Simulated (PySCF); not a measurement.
Members of one series of related molecules.

All values: PBE0/pcSseg-1 (PySCF) at GFN2-xTB geometries, gas phase, one conformer each.

(1) Rank by LUMO energy, lowest first.
A. `CN[Si@@](N)(P)CC[SiH3]`
B. `N[Si@](C#C)(P)CC[SiH3]`
C. `N[Si@H](P)CC[SiH3]`
D. `N#CC[Si@@](N)(P)CC[SiH3]`

(2) Rank by dipole moment, lowest first.
A. `[N:1]#[C:2][CH2:3][Si@@:4]([NH2:5])([PH2:6])[CH2:7][CH2:8][SiH3:9]` with C2–C3–Si4–N5 -58°, C3–Si4–N5–H -64° and 78°, C3–Si4–P6–H -30° and 63°, C3–Si4–C7–C8 -167°, Si4–C7–C8–Si9 179°
B. `[CH:1]#[C:2][Si@@:3]([NH2:4])([PH2:5])[CH2:6][CH2:7][SiH3:8]` with C2–Si3–N4–H -63° and 79°, C2–Si3–P5–H 56° and -37°, C2–Si3–C6–C7 -151°, Si3–C6–C7–Si8 -70°
C. `[CH3:1][CH2:2][Si@:3]([NH2:4])([PH2:5])[CH2:6][CH2:7][SiH3:8]` with C1–C2–Si3–N4 -64°, C2–Si3–N4–H 64° and -76°, C2–Si3–P5–H 152° and 60°, C2–Si3–C6–C7 158°, Si3–C6–C7–Si8 -178°
D. `[NH2:1][Si@@:2]([PH2:3])([CH2:4][SiH3:5])[CH2:6][CH2:7][SiH3:8]` with H–N1–Si2–P3 -39° and -177°, N1–Si2–P3–H -84° and -176°, N1–Si2–C4–Si5 45°, N1–Si2–C6–C7 57°, Si2–C6–C7–Si8 -176°
E. `[CH3:1][Si@:2]([NH2:3])([PH2:4])[CH2:5][CH2:6][SiH3:7]` with C1–Si2–N3–H -52° and 173°, C1–Si2–P4–H -66° and 26°, C1–Si2–C5–C6 171°, Si2–C5–C6–Si7 -177°
F. `[NH2:1][Si:2]([NH2:3])([PH2:4])[CH2:5][CH2:6][SiH3:7]` with H–N1–Si2–N3 -154° and 67°, N1–Si2–N3–H -76° and 61°, N1–Si2–P4–H -88° and 179°, N1–Si2–C5–C6 -69°, Si2–C5–C6–Si7 -177°

Results:

(1) B (-0.10 eV), D (0.22 eV), C (0.41 eV), A (0.64 eV).

(2) D (0.87 D), E (1.35 D), B (1.96 D), F (2.33 D), C (2.64 D), A (3.50 D).

All values together:

```tsv
SMILES	change	formula	μ (D)	HOMO (eV)	LUMO (eV)	lowest IAO charge (e)	highest IAO charge (e)	lowest Hirshfeld charge (e)	highest Hirshfeld charge (e)
N[Si@H](P)CC[SiH3]	parent	C2H12NPSi2	2.16	-7.16	0.41	-0.841 (N)	+0.880 (Si)	-0.320 (N)	+0.340 (Si)
N[Si@@](P)(C[SiH3])CC[SiH3]	H on Si replaced by CH2SiH3	C3H16NPSi3	0.87	-7.19	0.41	-0.847 (C)	+0.999 (Si)	-0.312 (N)	+0.373 (Si)
CN[Si@@](N)(P)CC[SiH3]	H on Si replaced by NHCH3	C3H15N2PSi2	2.62	-6.47	0.64	-0.845 (N)	+1.088 (Si)	-0.320 (N)	+0.391 (Si)
N[Si](N)(P)CC[SiH3]	H on Si replaced by NH2	C2H13N2PSi2	2.33	-6.84	0.62	-0.854 (N)	+1.097 (Si)	-0.330 (N)	+0.395 (Si)
CC[Si@](N)(P)CC[SiH3]	H on Si replaced by C2H5	C4H16NPSi2	2.64	-6.97	0.59	-0.841 (N)	+0.997 (Si)	-0.318 (N)	+0.376 (Si)
C[Si@](N)(P)CC[SiH3]	H on Si replaced by CH3	C3H14NPSi2	1.35	-6.81	0.52	-0.840 (N)	+1.016 (Si)	-0.320 (N)	+0.380 (Si)
C#C[Si@@](N)(P)CC[SiH3]	H on Si replaced by ethynyl	C4H12NPSi2	1.96	-7.27	-0.10	-0.833 (N)	+1.000 (Si)	-0.305 (N)	+0.384 (Si)
N#CC[Si@@](N)(P)CC[SiH3]	H on Si replaced by CH2CN	C4H13N2PSi2	3.50	-7.58	0.22	-0.835 (N)	+1.014 (Si)	-0.311 (N)	+0.388 (Si)
```

Conformers: `[NH2:1][Si@H:2]([PH2:3])[CH2:4][CH2:5][SiH3:6]` with H–N1–Si2–P3 -49° and 171°, N1–Si2–P3–H 158° and 65°, N1–Si2–C4–C5 161°, Si2–C4–C5–Si6 -177°; `[NH2:1][Si@@:2]([PH2:3])([CH2:4][SiH3:5])[CH2:6][CH2:7][SiH3:8]` with H–N1–Si2–P3 -39° and -177°, N1–Si2–P3–H -84° and -176°, N1–Si2–C4–Si5 45°, N1–Si2–C6–C7 57°, Si2–C6–C7–Si8 -176°; `[CH3:1][NH:2][Si@@:3]([NH2:4])([PH2:5])[CH2:6][CH2:7][SiH3:8]` with C1–N2–Si3–N4 64°, N2–Si3–N4–H 65° and -75°, N2–Si3–P5–H -150° and -57°, N2–Si3–C6–C7 -160°, Si3–C6–C7–Si8 178°; `[NH2:1][Si:2]([NH2:3])([PH2:4])[CH2:5][CH2:6][SiH3:7]` with H–N1–Si2–N3 -154° and 67°, N1–Si2–N3–H -76° and 61°, N1–Si2–P4–H -88° and 179°, N1–Si2–C5–C6 -69°, Si2–C5–C6–Si7 -177°; `[CH3:1][CH2:2][Si@:3]([NH2:4])([PH2:5])[CH2:6][CH2:7][SiH3:8]` with C1–C2–Si3–N4 -64°, C2–Si3–N4–H 64° and -76°, C2–Si3–P5–H 152° and 60°, C2–Si3–C6–C7 158°, Si3–C6–C7–Si8 -178°; `[CH3:1][Si@:2]([NH2:3])([PH2:4])[CH2:5][CH2:6][SiH3:7]` with C1–Si2–N3–H -52° and 173°, C1–Si2–P4–H -66° and 26°, C1–Si2–C5–C6 171°, Si2–C5–C6–Si7 -177°; `[CH:1]#[C:2][Si@@:3]([NH2:4])([PH2:5])[CH2:6][CH2:7][SiH3:8]` with C2–Si3–N4–H -63° and 79°, C2–Si3–P5–H 56° and -37°, C2–Si3–C6–C7 -151°, Si3–C6–C7–Si8 -70°; `[N:1]#[C:2][CH2:3][Si@@:4]([NH2:5])([PH2:6])[CH2:7][CH2:8][SiH3:9]` with C2–C3–Si4–N5 -58°, C3–Si4–N5–H -64° and 78°, C3–Si4–P6–H -30° and 63°, C3–Si4–C7–C8 -167°, Si4–C7–C8–Si9 179°.

Q: Give the shifts from the parent, `N[Si@H](P)CC[SiH3]`.

A: 
```json
{"SMILES": "N[Si@@](P)(C[SiH3])CC[SiH3]", "change in μ (D)": "-1.29", "change in HOMO (eV)": "-0.03", "change in LUMO (eV)": "0.00"}
{"SMILES": "CN[Si@@](N)(P)CC[SiH3]", "change in μ (D)": "+0.46", "change in HOMO (eV)": "+0.69", "change in LUMO (eV)": "+0.23"}
{"SMILES": "N[Si](N)(P)CC[SiH3]", "change in μ (D)": "+0.17", "change in HOMO (eV)": "+0.32", "change in LUMO (eV)": "+0.21"}
{"SMILES": "CC[Si@](N)(P)CC[SiH3]", "change in μ (D)": "+0.48", "change in HOMO (eV)": "+0.19", "change in LUMO (eV)": "+0.18"}
{"SMILES": "C[Si@](N)(P)CC[SiH3]", "change in μ (D)": "-0.81", "change in HOMO (eV)": "+0.35", "change in LUMO (eV)": "+0.11"}
{"SMILES": "C#C[Si@@](N)(P)CC[SiH3]", "change in μ (D)": "-0.20", "change in HOMO (eV)": "-0.11", "change in LUMO (eV)": "-0.51"}
{"SMILES": "N#CC[Si@@](N)(P)CC[SiH3]", "change in μ (D)": "+1.34", "change in HOMO (eV)": "-0.42", "change in LUMO (eV)": "-0.19"}
```

Time and hardware: 8 timed runs behind this (PBE0/pcSseg-1 NMR shielding; inputs of 18 to 24 atoms) needed 52 s to 1.8 min of wall time each (median 92 s), on one thread of Arm Neoverse N1. The hosts were shared with other jobs, which can slow a run.
